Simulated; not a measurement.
Results of a calculation; reference values are marked as such.
Species: Rf3+. Configuration: [Rn] 5f13 7s1 7p1 (not the ground configuration). Code: a radial shooting solver on a logarithmic mesh with Libxc functionals. Model: Dirac Kohn-Sham, PBE, spin-unpolarised, spherical densities, point nucleus; open shells fill j = l - 1/2 first.

Unscreened Slater integrals over Kohn-Sham orbitals (cm^-1). Large and small components are both included. Empty in this configuration: 7p3/2.

\begin{tabular}{lr}
integral & value \\ \hline
F0(7p1/2,7p1/2) & 66250 \\
F0(7p1/2,7s1/2) & 70352 \\
G1(7p1/2,7s1/2) & 47350 \\
F0(7p1/2,5f7/2) & 84404 \\
G4(7p1/2,5f7/2) & 4027.8 \\
F0(7p1/2,5f5/2) & 84585 \\
G2(7p1/2,5f5/2) & 4287.0 \\
F0(7p1/2,7p3/2) & 61252 \\
G2(7p1/2,7p3/2) & 30889 \\
F0(7s1/2,7s1/2) & 75768 \\
F0(7s1/2,5f7/2) & 95333 \\
G3(7s1/2,5f7/2) & 5479.0 \\
F0(7s1/2,5f5/2) & 95571 \\
G3(7s1/2,5f5/2) & 5259.7 \\
F0(7s1/2,7p3/2) & 64104 \\
G1(7s1/2,7p3/2) & 32431 \\
F0(5f7/2,5f7/2) & 215070 \\
F2(5f7/2,5f7/2) & 107920 \\
F4(5f7/2,5f7/2) & 71037 \\
F6(5f7/2,5f7/2) & 52398 \\
F0(5f7/2,5f5/2) & 217850 \\
F2(5f7/2,5f5/2) & 109320 \\
F4(5f7/2,5f5/2) & 71989 \\
G2(5f7/2,5f5/2) & 109090 \\
G4(5f7/2,5f5/2) & 71863 \\
G6(5f7/2,5f5/2) & 53027 \\
F0(5f7/2,7p3/2) & 74445 \\
F2(5f7/2,7p3/2) & 13237 \\
G2(5f7/2,7p3/2) & 3503.4 \\
G4(5f7/2,7p3/2) & 3174.4 \\
F0(5f5/2,5f5/2) & 220760 \\
F2(5f5/2,5f5/2) & 110880 \\
F4(5f5/2,5f5/2) & 73071 \\
F0(5f5/2,7p3/2) & 74586 \\
F2(5f5/2,7p3/2) & 12901 \\
G2(5f5/2,7p3/2) & 3389.7 \\
G4(5f5/2,7p3/2) & 3071.7 \\
F0(7p3/2,7p3/2) & 57606 \\
F2(7p3/2,7p3/2) & 32036 \\
\end{tabular}

The run behind this took 0.2 s of wall time on one thread (processor not recorded).
